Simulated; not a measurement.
A structure relaxed at PBE-D4/def2-SVP, charge 0, singlet:

```xyz
23

Mn    0.0365    1.4889   -0.6028
H     0.0094    2.9457   -1.1706
P     0.0155   -0.6155    0.2395
C    -0.4067   -0.7230    2.0324
C    -1.2282   -1.7404   -0.5303
C     1.5602   -1.6183    0.1427
H    -0.4343   -1.7738    2.3855
H    -1.3954   -0.2530    2.2006
H     0.3469   -0.1577    2.6149
H    -2.2361   -1.2940   -0.4221
H    -1.0080   -1.8355   -1.6116
H    -1.2190   -2.7453   -0.0615
H     1.8642   -1.7291   -0.9164
H     2.3755   -1.0948    0.6789
H     1.4114   -2.6217    0.5895
C     1.7776    1.2690   -1.0877
O     2.8892    1.1041   -1.3878
C    -1.7003    1.5965   -0.0768
O    -2.8106    1.6284    0.2736
C    -0.4767    1.2555   -2.3240
O    -0.7987    1.1976   -3.4405
C     0.5516    2.4971    0.8108
O     0.8758    3.2192    1.6635
```

Task: Give its formula, name or SMILES and point group.

Result: trans-MnH(PMe3)(CO)4 (C₇H₁₀MnO₄P). Point group Cs (tolerance 0.1 Å).

Task: Summarise the bond lengths by kind (pairs closer than 1.2 times the sum of covalent radii, bridged metal pairs left out).

Result: 4 × C–O 1.16 Å; 4 × C–Mn 1.81 to 1.82 Å; 3 × C–P 1.84 to 1.85 Å; 1 × Mn–P 2.27 Å; 9 × C–H 1.11 Å; 1 × H–Mn 1.56 Å. The metal has 6 neighbours: H 1.56 Å, P 2.27 Å, C 1.82 Å, C 1.82 Å, C 1.81 Å, C 1.81 Å.

The restricted singlet is unstable towards broken spin symmetry in Hartree–Fock (as tested in another run); at PBE-D4/def2-SVP this wasn't settled.

The PBE-D4/def2-SVP relaxation behind this (23 atoms in its input) took 34 s of wall time on 6 threads of Intel Xeon at 2.7 GHz. Launch command: `dft run in.yaml --threads 6 --pin off --events-out ev --progress --plain --max-ram 7833MiB`. The host was shared with other jobs. The program was a development build.
